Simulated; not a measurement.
The numbers below are computed, except where a source is named.
Task: The berkelium ion Bk4+, [Rn] 5f7. Level of theory: non-relativistic Kohn-Sham, exchange-only PBE, spin-polarised, spherical densities, point nucleus (a radial shooting solver on a logarithmic mesh with Libxc functionals). Every spin shell is full or empty, so the densities are truly spherical. Functionals are evaluated on that one density, not self-consistently. Rank these orbital-free kinetic functionals by their error against the exact value of the orbitals, and give that value: Thomas-Fermi, TF + vW, TF + vW/9, TF + vW/5, LC94, APBEK, Perdew 92, Thakkar, Pearson, PG1, DePristo-Kress, Ernzerhof.

Result: Exact: 29095.4 hartree. From best to worst, with 100 (|E| - |E exact|)/|E exact| (equal figures are ties): LC94 +0.04, APBEK +0.06, DePristo-Kress -0.19, Ernzerhof -0.45, Perdew 92 -0.63, TF + vW/9 -0.64, Pearson -0.77, Thakkar -0.82, TF + vW/5 +2.31, Thomas-Fermi -4.32, PG1 +11.53, TF + vW +28.86.

The calculation behind this needed 0.37 s on one thread (processor not recorded).
